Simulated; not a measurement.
# Scan of the B3–H6 bond length

C₃H₅B (SMILES C#CBC), closed shell, at its PBE0-D4/def2-TZVP minimum:

```
9
angstrom
C 0.2437 1.5304 -1.8566
C 0.3672 0.8860 -0.8412
B 0.5210 0.0798 0.4288
C -0.4866 -1.0264 0.8550
H 0.1370 2.1003 -2.7508
H 1.4651 0.3219 1.1267
H 0.0512 -1.9670 1.0253
H -1.3061 -1.2038 0.1590
H -0.9039 -0.7672 1.8366
```

The bond length B3–H6 (1.199 Å at the minimum) is set to the values below, the two halves moving rigidly along the bond. Each method's energies count from its own value at the PBE0-D4 minimum structure. Program: an electronic-structure code. Basis: def2-TZVPP. Cores are frozen in the correlated methods. B3LYP uses VWN-RPA correlation.

CCSD(T) energies along the scan:
```tsv
bond length (Å)	CCSD(T) (kJ/mol)
1.031	41.0
1.066	23.9
1.118	7.8
1.178	0.4
1.245	2.5
1.317	13.5
1.394	32.2
1.474	56.4
1.558	84.8
```
They count from the CCSD(T) energy at the PBE0-D4 minimum.

Minimum and curvature along this coordinate at CCSD(T): A fifth-order fit through the nearest points gives 1.196 Å, with a curvature of about 23 eV/Å².

Treat the two halves as rigid bodies and work out the harmonic wavenumber of this stretch from that curvature (ν̃ = 521.5 √(k/μ) cm⁻¹ with k in eV/Å² and μ in u).

The halves weigh 50.88 and 1.01 u, so μ = 50.88 × 1.01/51.89 = 0.990 u and ν̃ = 521.5 √(23/0.990) ≈ 2500 cm⁻¹. A true normal mode mixes in other motions, so this is a guide only.

Largest difference from the CCSD(T) curve over the scan: PBE-D4 10.0; r2SCAN-D4 2.7; PBE0-D4 2.4; B3LYP-D4 3.0 kJ/mol. Each curve counts from its own value at the minimum.

T1 diagnostic: at most 0.014.

For scale, one of the runs: CCSD(T)/def2-TZVPP, 194 basis functions (an equivalent command: `dft run in.yaml --threads 4`). Hardware: 4 CPU threads, shared host. Wall time 32 s; peak host memory 2.3 GiB.
